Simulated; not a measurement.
Values are calculated unless marked as measured or tabulated.
All-electron atom: Dy+ in [Xe] 4f10.25 6s0.75 (fractional occupations, a model configuration). Level of theory: non-relativistic Kohn-Sham, PBE, spin-polarised, spherical densities, point nucleus; open shells are filled with parallel spins first (spin-orbit coupling, left out, can overturn this in heavy ions); relativity is left out, which matters for an element this heavy (a radial shooting solver on a logarithmic mesh with Libxc functionals).

X-ray form factor f0, the Fourier transform of the density (f0(0) = 65):

sin(theta)/lambda (1/angstrom),f0 (electrons)
0.05,64.050
0.1,61.636
0.15,58.467
0.2,54.978
0.25,51.429
0.3,48.012
0.4,41.955
0.5,36.955
0.6,32.745
0.8,26.034
1,21.306
1.25,17.609
1.5,15.273
2,11.678

Time and hardware: the calculation behind this needed 0.34 s on one thread (processor not recorded).
